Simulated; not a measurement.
The gradient vanishes at this geometry of [GeH3]+.

```xyz
4

Ge     0.0000     0.0000     0.0001
H     -0.8891    -1.2512     0.0080
H     -0.6390     1.3956    -0.0100
H      1.5282    -0.1444     0.0020
```
Charge +1, spin multiplicity 1.

Task: Minimum or saddle, according to PBE/def2-TZVP, restricted as run?

Result: Minimum. Modes (cm⁻¹): 772, 820, 821, 2115, 2190, 2190.
